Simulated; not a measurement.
Ta(NSiMe3)Cl3 (C₃H₉Cl₃NSiTa): single points at one geometry.

```yaml
crystal:
  periodic: [false, false, false]
  atoms:
    - {symbol: Ta, position_ang: [0.020212, 0.004291, -2.963333]}
    - {symbol: N, position_ang: [0.005262, -0.007548, -1.215279]}
    - {symbol: Si, position_ang: [-0.004754, -0.003960, 0.555296]}
    - {symbol: C, position_ang: [-1.785433, -0.188485, 1.106101]}
    - {symbol: C, position_ang: [0.719587, 1.630595, 1.113998]}
    - {symbol: C, position_ang: [1.042631, -1.448536, 1.124809]}
    - {symbol: H, position_ang: [-2.214481, -1.133012, 0.737387]}
    - {symbol: H, position_ang: [-1.856731, -0.186862, 2.205791]}
    - {symbol: H, position_ang: [-2.402010, 0.639227, 0.722885]}
    - {symbol: H, position_ang: [0.736171, 1.696036, 2.213894]}
    - {symbol: H, position_ang: [1.751930, 1.746987, 0.749473]}
    - {symbol: H, position_ang: [0.124996, 2.474154, 0.730561]}
    - {symbol: H, position_ang: [0.631716, -2.400802, 0.755414]}
    - {symbol: H, position_ang: [2.074787, -1.354972, 0.753298]}
    - {symbol: H, position_ang: [1.078373, -1.495796, 2.225207]}
    - {symbol: Cl, position_ang: [2.240110, 0.009492, -3.585719]}
    - {symbol: Cl, position_ang: [-1.080475, 1.927323, -3.600287]}
    - {symbol: Cl, position_ang: [-1.081891, -1.908124, -3.629488]}
basis:
  gaussian: {orbitals: def2-TZVP, initial_orbitals: start.molden}
hamiltonian: {xc: lda}
scf: {omitted_lower_state_checks: [starts]}
output: {orbitals: {seedname: orbitals}}
```

The file start.molden holds the orbitals of an earlier run on this structure, at another level or in another basis.

```sh
$ dft run in.yaml --threads 4 --pin off --events-out ev --progress --plain --max-ram 6963MiB
```

Shortened log:

```
Functional definition: SPW92
2448 factors; their error is unknown
mean field evaluation 1: about -51558.1415 eV, gradient 4.6e1 eV
mean field evaluation 2: about -51558.9925 eV, gradient 1.2e0 eV
mean field evaluation 4: about -51558.9588 eV, gradient 3.9e-1 eV
mean field evaluation 8: about -51558.9590 eV, gradient 2.4e-5 eV
mean field -51558.95902725 eV, -1894.7567963337 hartree, gradient 2.4e-5 eV, S^2 0.000000; 0 other end points of the search recorded, 0 dependent functions left out
reference -51558.95908458 eV, -1894.7567984406 hartree; 56, 56 occupied and 310, 310 virtual orbitals, 2448 factors
Total energy: -51558.95908458 eV, -1894.7567984406 hartree
Checks for a lower state left out: starts
```

Hardware: 4 threads of Intel Xeon 6975P-C on a shared host. Wall time 2.6 s, peak host memory 0.84 GiB.

The first input with `gaussian: {orbitals: def2-SVP, initial_orbitals: start.molden}`, `hamiltonian: {xc: pbe, dispersion: d4}` (abridged; 2.3 s):

```
Functional definition: PBE
mean field -51711.19159606 eV, -1900.3512400508 hartree, gradient 8.8e-6 eV, S^2 0.000000
Total energy: -51711.81023348 eV, -1900.3739745564 hartree
Checks for a lower state left out: starts
```

As the first input, with `gaussian: {orbitals: def2-SVP, initial_orbitals: start.molden}`, `hamiltonian: {xc: pbe0, dispersion: d4}` (abridged; 3.8 s):

```
Functional definition: PBE0
mean field -51714.48186766 eV, -1900.4721553019 hartree, gradient 3.8e-5 eV, S^2 0.000000
Total energy: -51715.02719730 eV, -1900.4921957963 hartree
Checks for a lower state left out: starts
```

As the first input, with `hamiltonian: {xc: pbe0, dispersion: d4}` (abridged; 12 s):

```
Functional definition: PBE0
mean field -51735.77157935 eV, -1901.2545377756 hartree, gradient 1.8e-5 eV, S^2 0.000000
Total energy: -51736.31690430 eV, -1901.2745780978 hartree
Checks for a lower state left out: starts
```

As the first input, with `hamiltonian: {xc: pbe, dispersion: d4}` (abridged; 4.1 s):

```
Functional definition: PBE
mean field -51732.68037990 eV, -1901.1409382911 hartree, gradient 5.9e-6 eV, S^2 0.000000
Total energy: -51733.29901238 eV, -1901.1636726156 hartree
Checks for a lower state left out: starts
```

The first input with `hamiltonian: {xc: r2scan, dispersion: d4}` (abridged; 7.5 s):

```
Functional definition: r2SCAN
mean field -51752.66240837 eV, -1901.8752642929 hartree, gradient 1.4e-5 eV, S^2 0.000000
Total energy: -51752.83454389 eV, -1901.8815901569 hartree
Checks for a lower state left out: starts
```

As the first input, with `correlation: {method: mp2}` and without the key `hamiltonian` (abridged; 15 s):

```
Functional definition: HF
mean field -51635.16700878 eV, -1897.5573879993 hartree, gradient 1.7e-6 eV, S^2 0.000000
24 core orbitals not correlated: weight in the atoms' cores, before any rotation towards them, 1.000 or more for the frozen orbitals, at most 0.000 for the correlated occupied ones
second order -47.85792720 eV of doubles, -0.00000000 eV of singles
Total energy: -51683.02493598 eV, -1899.3161343847 hartree
Checks for a lower state left out: starts
```

Geometry: PBE0-D4/def2-SVP.

In the def2 sets Ta takes a core potential; there is no spin–orbit coupling. Correlated methods freeze 24 core orbitals; core or outer-core shells of Ta are correlated, in sets that lack core-valence functions.
